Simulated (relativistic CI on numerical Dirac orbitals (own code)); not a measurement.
## Mt36+: computed level list

Method of calculation: Dirac-Coulomb-Breit CI, orbitals from a KLI potential per configuration, model QED (radiative potential, 1s self-energy scaled to tabulated hydrogen-like ionisation energies), unscaled Slater integrals (own radial code, finite nucleus).

Configuration list (outside the closed core [Kr] 4d10 4f14): 5s²5p⁶5d⁵, 5s²5p⁶5d⁴5f, 5s²5p⁵5d⁶, 5s²5p⁶5d³5f6s, 5s²5p⁶5d⁴6p, 5s²5p⁶5d³6s6p, 5s²5p⁶5d³6s², 5s²5p⁶5d²5f6s², 5s²5p⁶5d²6s²6p, 5p⁶5d⁷, 5p⁵5d⁸. Double excitations out of closed p, d and f shells are left out; levels of such configurations are missing from the list, as are those of other unlisted configurations, and high levels can miss mixing partners.

The lowest level is 5s²5p⁶5d⁵ ²D5/2, with 27 % of that term; Hund's rules for 5s²5p⁶5d⁵ give ⁶S with J = 5/2, of which the calculation keeps J, while another term leads.

```
No.  Configuration  Term     J  E (cm⁻¹)    %  Next component (%)  Lifetime (s)
  1      5s²5p⁶5d⁵    ²D   5/2         0   27               23 ⁴P              
  2      5s²5p⁶5d⁵    ⁶S   5/2    228738   32               22 ²F      2.71e-06
  3      5s²5p⁶5d⁵    ⁴G   7/2    260613   30               25 ²F      5.80e-06
  4      5s²5p⁶5d⁵    ⁴D   3/2    264493   38               27 ⁴P      2.76e-06
  5      5s²5p⁶5d⁵    ²H  11/2    267546   46               30 ⁴G              
  6      5s²5p⁶5d⁵    ²G   9/2    280452   35               24 ⁴G      1.50e-03
  7      5s²5p⁶5d⁵    ²D   5/2    290224   38               23 ⁴D      1.21e-04
  8      5s²5p⁶5d⁵    ⁴P   1/2    300676   36               34 ²S      3.58e-04
  9      5s²5p⁶5d⁵    ²F   7/2    301267   40               36 ²G      1.37e-04
 10      5s²5p⁶5d⁵    ²D   3/2    347921   65               17 ⁴F      3.62e-05
 11      5s²5p⁶5d⁵    ⁶S   5/2    485669   38               26 ²D      1.38e-06
 12      5s²5p⁶5d⁵    ⁴D   7/2    511070   52               43 ⁴G      2.39e-06
 13      5s²5p⁶5d⁵    ⁴G  11/2    515166   51               49 ²I      3.57e-06
 14      5s²5p⁶5d⁵    ⁴G   9/2    519319   65               34 ²G      3.56e-06
 15      5s²5p⁶5d⁵    ⁴D   1/2    528863   79               18 ²S      1.92e-06
 16      5s²5p⁶5d⁵    ²I  13/2    531894  100                          1.77e-05
 17      5s²5p⁶5d⁵    ⁴P   3/2    533830   54               36 ⁴F      1.45e-06
 18      5s²5p⁶5d⁵    ²F   5/2    537177   42               33 ⁴D      2.56e-06
 19      5s²5p⁶5d⁵    ²H   9/2    553164   52               47 ⁴F      2.27e-06
 20      5s²5p⁶5d⁵    ²G   7/2    559907   61               36 ²F      7.17e-06
 21      5s²5p⁶5d⁵    ⁴F   5/2    561833   66               26 ²D      2.10e-06
 22      5s²5p⁶5d⁵    ²D   3/2    564452   83               17 ⁴D      5.31e-06
 23      5s²5p⁶5d⁵    ⁴P   1/2    579809   49               43 ²P      2.92e-06
 24      5s²5p⁶5d⁵    ²G   7/2    582199   49               32 ²F      4.21e-06
 25      5s²5p⁶5d⁵    ²G   9/2    605139   81               10 ²H      7.62e-06
 26      5s²5p⁶5d⁵    ²P   3/2    641870   74               23 ²D      7.07e-06
 27      5s²5p⁶5d⁵    ²D   5/2    653940   82                9 ²F      4.54e-06
 28      5s²5p⁶5d⁵    ⁴P   5/2    772775   33               26 ²F      9.32e-07
 29      5s²5p⁶5d⁵    ²F   7/2    799004   28               26 ⁴F      1.35e-06
 30      5s²5p⁶5d⁵    ⁴D   3/2    804908   32               28 ²D      1.09e-06
 31      5s²5p⁶5d⁵    ²H  11/2    806167   54               27 ²I      1.74e-06
 32      5s²5p⁶5d⁵    ²G   9/2    822373   50               20 ⁴F      1.88e-06
 33      5s²5p⁶5d⁵    ²D   5/2    834451   57               23 ²F      1.72e-06
 34      5s²5p⁶5d⁵    ²G   7/2    842475   49               37 ²F      1.87e-06
 35      5s²5p⁶5d⁵    ²P   1/2    858307   42               39 ²S      1.82e-06
 36      5s²5p⁶5d⁵    ²D   3/2    901841   74               16 ²P      1.50e-06
 37      5s²5p⁶5d⁵    ²D   5/2   1082017   36               24 ²F      8.17e-07
 38      5s²5p⁵5d⁶   ⁴G°  11/2   1489832   43              31 ⁶F°      7.85e-11
 39      5s²5p⁵5d⁶   ²D°   5/2   1508397   30              24 ⁴P°      7.01e-11
 40      5s²5p⁵5d⁶   ⁴D°   7/2   1509178   34              21 ²F°      2.65e-11
 41      5s²5p⁵5d⁶   ⁴F°   9/2   1521368   40              23 ²G°      7.21e-11
 42    5s²5p⁶5d⁴5f   ⁴G°   5/2   1526423   24              19 ²F°      6.19e-11
 43      5s²5p⁵5d⁶   ²P°   1/2   1546066   41              20 ⁴D°      7.38e-11
 44      5s²5p⁵5d⁶   ⁴D°   7/2   1577980   32              24 ²F°      1.80e-11
 45      5s²5p⁵5d⁶   ²P°   3/2   1599828   32              19 ⁴P°      8.12e-12
 46      5s²5p⁵5d⁶   ²P°   3/2   1607025   24              16 ²D°      3.66e-12
 47      5s²5p⁵5d⁶   ²D°   5/2   1610764   16              12 ²F°      2.50e-12
 48    5s²5p⁶5d⁴5f   ⁴G°   7/2   1657011   18              17 ⁴F°      3.15e-12
 49      5s²5p⁵5d⁶   ⁶F°   9/2   1735454   42              19 ⁴F°      6.20e-11
 50      5s²5p⁵5d⁶   ⁶F°  11/2   1737995   44              20 ²H°      7.24e-11
 51      5s²5p⁵5d⁶   ⁶D°   7/2   1747963   18              18 ⁴F°      2.73e-11
 52      5s²5p⁵5d⁶   ⁴H°  13/2   1751361   66              20 ⁴I°      6.75e-11
 53      5s²5p⁵5d⁶   ⁴P°   5/2   1753346   21              17 ⁴F°      4.32e-11
 54      5s²5p⁵5d⁶   ²D°   3/2   1755782   23              20 ⁴F°      3.50e-11
 55    5s²5p⁶5d⁴5f   ⁶H°   5/2   1757645   15              13 ⁴G°      2.42e-11
 56      5s²5p⁵5d⁶   ⁶D°   9/2   1761397   20              18 ⁴F°      2.70e-11
 57      5s²5p⁵5d⁶   ²F°   7/2   1767926   34              19 ⁴G°      4.94e-11
 58    5s²5p⁶5d⁴5f   ⁶H°   7/2   1772655   23              20 ⁴G°      1.27e-10
 59    5s²5p⁶5d⁴5f   ⁴F°   3/2   1773664   31              20 ⁶G°      7.57e-11
 60    5s²5p⁶5d⁴5f   ²I°  11/2   1779410   20              18 ⁴K°      1.03e-10
 61      5s²5p⁵5d⁶   ⁴P°   1/2   1782018   35              22 ⁴D°      4.01e-11
 62      5s²5p⁵5d⁶   ²G°   9/2   1782210   14  12 5s²5p⁶5d⁴5f ⁴I°      6.64e-11
 63      5s²5p⁵5d⁶   ²D°   3/2   1783219   20              19 ²P°      2.39e-11
 64      5s²5p⁵5d⁶   ⁴I°  15/2   1783385   67              30 ²K°      1.67e-10
 65      5s²5p⁵5d⁶   ⁴F°   5/2   1785052   12  10 5s²5p⁶5d⁴5f ²D°      1.38e-11
 66      5s²5p⁵5d⁶   ⁴G°  11/2   1788812   31              20 ⁴H°      2.93e-11
 67      5s²5p⁵5d⁶   ⁴H°  13/2   1792117   43              38 ²I°      5.72e-11
 68      5s²5p⁵5d⁶   ²G°   9/2   1798432   19              14 ⁴F°      6.51e-11
 69    5s²5p⁶5d⁴5f   ²G°   9/2   1798542   19              16 ²H°      4.35e-11
 70    5s²5p⁶5d⁴5f   ²G°   7/2   1800172   15              12 ⁴H°      5.79e-11
```

Energies count from the lowest computed level; ° marks odd parity; lifetimes are radiative, by E1, M1, E2, M2, E3 decay to levels of this space only; some are left blank where a channel outside the calculation adds to the decay or the decay crosses a small, uncertain gap.

The mean weight of the leading LS term, summed over parents, in these 70 levels is 41 %, and that of the leading jj configuration (from the same eigenvectors) 91 %, so jj coupling describes them better and the LS labels are nominal.

At this charge energies of transitions that change n are usually good to better than 1 %, and those within a shell (Δn = 0) to a few per cent. Terms inside the open d or f shell come out 10 to 20 % too wide with unscaled integrals.

LS names give the leading component of a level, which can be under half, so a name can repeat, a term be missing and a line seem to break the LS rules.

Timing: the calculation behind this needed 0.98 s on one thread of Intel Xeon 6975P-C (Granite Rapids). The host was shared, so the time is rough.
